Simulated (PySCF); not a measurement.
Al2(mu-OMe)2(H)4 (C2H10Al2O2), SMILES C[O][AlH2].C[O][AlH2] (of the two monomers; the molecule is their bridged dimer), neutral, multiplicity 1.

Geometry optimised at B3LYP-D3(BJ)/def2-SVP. The isomer is the one that the SMILES or the coordinates give; other isomers of the formula were not compared.

These are M06-2X/def2-TZVP in PySCF values and carry that method's errors.

The molecule is in vacuum.

Computed frontier levels, gap, dipole moment and polarisability:
```json
{
  "highest_occupied_level": "-8.85 eV",
  "lowest_empty_level": "0.11 eV",
  "orbital_gap": "8.97 eV",
  "dipole_moment": "0.00 D",
  "quadrupole, principal values (traceless, Buckingham form, about the centre of nuclear charge)": "-12.32, -9.81, 22.14 D·Å",
  "mean_static_polarisability": "81.9 bohr³ (12.14 Å³)",
  "polarisability_principal_values": "76.0, 81.6, 88.2 bohr³"
}
```
